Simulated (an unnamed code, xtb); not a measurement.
BrGeHSSi: which of two structures lies lower

Structure I: a singlet given by its coordinates. Structure II: a singlet given by its coordinates. Both are isolated molecules in the gas phase, relaxed with B3LYP-D3(BJ)/def2-SVP.

I (Å):

```yaml
atoms:
  - { symbol: Br, position_ang: [0.0953, 3.1600, 0.1301] }
  - { symbol: Ge, position_ang: [0.1066, -0.0944, -2.2878] }
  - { symbol: S, position_ang: [-0.0023, -0.5355, -0.0526] }
  - { symbol: Si, position_ang: [-0.9390, 1.3237, -0.6561] }
  - { symbol: H, position_ang: [-2.3604, 1.3978, -0.2322] }
```

Close contacts (Å): Br1–Si4 2.25, Ge2–S3 2.28, Ge2–Si4 2.40, S3–Si4 2.17, Si4–H5 1.49.

II (Å):

```xyz
5

Br   -4.4467   -0.2389    0.9801
Ge   -3.7128    1.7969    2.0478
S    -1.6974    0.8983    3.3404
Si   -1.2914    1.5838    1.4523
H     0.1264    1.3006    1.0274
```

Close contacts (Å): Br1–Ge2 2.41, Ge2–S3 2.56, Ge2–Si4 2.50, S3–Si4 2.05, Si4–H5 1.51.

Quicker runs give these differences E(II) − E(I): GFN2-xTB −34.4 kJ/mol; HF/STO-3G +92.1 kJ/mol (at GFN2-xTB geometries); r2SCAN-D4/def2-SVP +61.4 kJ/mol (at GFN2-xTB geometries).

**Question.** Which of the two would you expect CCSD(T)/def2-SVP + ΔMP2/def2-TZVPP electronic energies to favour?

**Answer.** Structure I; the calculation gives E(II) − E(I) = +85.2 kJ/mol.

The same difference at several levels:

```json
{"level": "GFN2-xTB", "geometry": "GFN2-xTB", "E(II) − E(I) (kJ/mol)": "−34.4", "departure from the last row (kJ/mol)": "−119.6", "job, with rough time for the two": "optimisation"}
{"level": "HF/STO-3G", "geometry": "GFN2-xTB", "E(II) − E(I) (kJ/mol)": "+92.1", "departure from the last row (kJ/mol)": "+6.9", "job, with rough time for the two": "single point, 4.7 s"}
{"level": "r2SCAN-D4/def2-SVP", "geometry": "GFN2-xTB", "E(II) − E(I) (kJ/mol)": "+61.4", "departure from the last row (kJ/mol)": "−23.8", "job, with rough time for the two": "single point, 17 s"}
{"level": "B3LYP-D3(BJ)/def2-SVP", "geometry": "B3LYP-D3(BJ)/def2-SVP", "E(II) − E(I) (kJ/mol)": "+66.5", "departure from the last row (kJ/mol)": "−18.7", "job, with rough time for the two": "optimisation, 2.9 min"}
{"level": "HF/def2-SVP", "geometry": "B3LYP-D3(BJ)/def2-SVP", "E(II) − E(I) (kJ/mol)": "+93.4", "departure from the last row (kJ/mol)": "+8.2", "job, with rough time for the two": "part of the CCSD(T) run"}
{"level": "MP2/def2-SVP", "geometry": "B3LYP-D3(BJ)/def2-SVP", "E(II) − E(I) (kJ/mol)": "+87.4", "departure from the last row (kJ/mol)": "+2.2", "job, with rough time for the two": "part of the CCSD(T) run"}
{"level": "CCSD(T)/def2-SVP", "geometry": "B3LYP-D3(BJ)/def2-SVP", "E(II) − E(I) (kJ/mol)": "+81.0", "departure from the last row (kJ/mol)": "−4.2", "job, with rough time for the two": "single point"}
{"level": "CCSD(T)/def2-SVP + ΔMP2/def2-TZVPP", "geometry": "B3LYP-D3(BJ)/def2-SVP", "E(II) − E(I) (kJ/mol)": "+85.2", "departure from the last row (kJ/mol)": "", "job, with rough time for the two": "single point, 1.9 min"}
```

GFN2-xTB puts the two in the other order. The largest departure from CCSD(T)/def2-SVP + ΔMP2/def2-TZVPP is that of GFN2-xTB, 119.6 kJ/mol. The last row adds to CCSD(T) the change of the MP2 difference between the two basis sets, here +4.2 kJ/mol.

With harmonic frequencies from B3LYP-D3(BJ)/def2-SVP (ideal gas, rigid rotor, one conformer each, 298.15 K, 1 atm): on the last row, ΔE + ΔZPE = +80.5, ΔH = +82.5, ΔG = +78.1 kJ/mol.

The correlated steps freeze 28 core orbitals; the filled d shell of Br and Ge is correlated, in a basis made for valence electrons. Run with the unnamed code, xtb 6.7.1; the last row on 1 thread of AMD EPYC (Zen 3) on a shared host.

Wall-clock times with 5 atoms in the input: unnamed code (12 runs), 1.9 s to 4.5 min each. They ran on one thread of AMD EPYC (Zen 3). The machines were shared with other jobs. The unnamed code was a development build.
